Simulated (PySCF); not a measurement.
Geometry:
| atom | x (Å) | y (Å) | z (Å) |
| --- | --- | --- | --- |
| Zr1 | 0.187 | 0.235 | 0.363 |
| O2 | -0.767 | 0.540 | -1.269 |
| C3 | -1.432 | 0.750 | -2.464 |
| O4 | 1.469 | -1.174 | 0.153 |
| C5 | 2.410 | -2.185 | 0.088 |
| O6 | 1.012 | 1.822 | 1.047 |
| C7 | 1.655 | 2.974 | 1.465 |
| S8 | -1.510 | -0.454 | 2.044 |
| Si9 | -2.741 | -1.624 | 0.755 |
| H10 | -2.501 | 0.953 | -2.283 |
| H11 | -1.009 | 1.613 | -3.007 |
| H12 | -1.359 | -0.136 | -3.119 |
| H13 | 2.555 | -2.526 | -0.952 |
| H14 | 2.090 | -3.055 | 0.688 |
| H15 | 3.387 | -1.846 | 0.476 |
| H16 | 2.727 | 2.947 | 1.204 |
| H17 | 1.574 | 3.089 | 2.560 |
| H18 | 1.210 | 3.870 | 0.997 |
| H19 | -3.439 | -2.669 | 1.561 |
| H20 | -1.932 | -2.317 | -0.300 |
| H21 | -3.772 | -0.790 | 0.065 |

No solvent, equivalent nuclei averaged, scalar relativity only through the core potential, single conformer. Structure optimised with PBE0-D3(BJ)/def2-SVP; shieldings: GIAO PBE0/pcSseg-1 (def2-TZVP on Zr); PySCF 2.14.

Shifts are taken against calculated references (same method and geometry level): TMS for ¹³C (σref 184.41), ¹H (σref 31.27), ²⁹Si (σref 351.99); ¹⁷O (σref 334.56) vs H2O; CS2 for ³³S (σref 495.66).

| atoms | nucleus | count | δ (ppm) |
| --- | --- | --- | --- |
| C3/C5/C7 | ¹³C | 3 | ? |
| O2/O4/O6 | ¹⁷O | 3 | 207.5 |
| S8 | ³³S | 1 | ? |
| H10/H11/H12/H13/H14/H15/H16/H17/H18 | ¹H | 9 | 4.04 |
| H19/H20/H21 | ¹H | 3 | 4.85 |
| Si9 | ²⁹Si | 1 | -59.4 |

Problem. Fill in the missing shifts.

Solution. 
- C3/C5/C7: 62.4 ppm, carbon bonded to O, 3 H
- S8: -128 ppm, sulfur bonded to Si, Zr

Zr is described by an effective core potential, so it has no shielding of its own here; spin–orbit effects on the atoms bonded to it, which can be large, are absent, and the values of these neighbours are rough. Shifts are as computed, not scaled to solution data. Of 1211 compounds with measured shifts, 218 miss one by over three times the rms of a fit or turn the order of signals round; such compounds aren't used in these exercises. Experimental scales use liquid or dissolved standards, which lie at an offset from isolated H2O (liquid H2O: subtract about 36 ppm).

The PBE0/pcSseg-1 Zr:def2-TZVP NMR shielding run behind this (21 atoms in its input) needed 66 s of wall time on one thread of Intel Xeon 6975P-C, with a peak memory of 1.4 GiB. The host was shared, so the time is rough.
